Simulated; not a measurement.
Results of a calculation; reference values are marked as such.
Sm, configuration [Kr] 4d10 4f6 5s2 5p5 6s2 7s1 (not the ground configuration). Level of theory: non-relativistic Kohn-Sham, B86b exchange with PBE correlation, spin-polarised, spherical densities, point nucleus; open shells are filled with parallel spins first (spin-orbit coupling, left out, can overturn this in heavy ions); relativity is left out, which matters for an element this heavy (a radial shooting solver on a logarithmic mesh with Libxc functionals).

Unscreened Slater integrals over Kohn-Sham orbitals (cm^-1). They are taken over the spin-up orbitals. Empty in this configuration: 6p.

\begin{tabular}{lr}
integral & value \\ \hline
F0(7s,7s) & 20437 \\
F0(7s,6s) & 25012 \\
G0(7s,6s) & 1102.4 \\
F0(7s,4f) & 26706 \\
G3(7s,4f) & 287.74 \\
F0(7s,5p) & 26308 \\
G1(7s,5p) & 501.79 \\
F0(7s,6p) & 24400 \\
G1(7s,6p) & 2702.4 \\
F0(6s,6s) & 51661 \\
F0(6s,4f) & 67243 \\
G3(6s,4f) & 2481.8 \\
F0(6s,5p) & 63961 \\
G1(6s,5p) & 4679.6 \\
F0(6s,6p) & 45516 \\
G1(6s,6p) & 29055 \\
F0(4f,4f) & 225390 \\
F2(4f,4f) & 105490 \\
F4(4f,4f) & 65847 \\
F6(4f,4f) & 47276 \\
F0(4f,5p) & 143700 \\
F2(4f,5p) & 49999 \\
G2(4f,5p) & 26409 \\
G4(4f,5p) & 20367 \\
F0(4f,6p) & 54892 \\
F2(4f,6p) & 6618.1 \\
G2(4f,6p) & 1711.3 \\
G4(4f,6p) & 1549.3 \\
F0(5p,5p) & 120180 \\
F2(5p,5p) & 64979 \\
F0(5p,6p) & 52781 \\
F2(5p,6p) & 12098 \\
G0(5p,6p) & 2242.6 \\
G2(5p,6p) & 3033.4 \\
F0(6p,6p) & 41317 \\
F2(6p,6p) & 22198 \\
\end{tabular}

Derived for the open shells (J is the average intra-shell exchange parameter used in DFT+U). 4f: F4/F2 = 0.624, F6/F2 = 0.448, J = (286 F2 + 195 F4 + 250 F6)/6435 = 8520 cm^-1. 5p: J = F2/5 = 13000 cm^-1.

Time and hardware: the run behind this took 0.29 s of wall time on one thread of Arm Neoverse V2. The host was shared, so the time is rough.
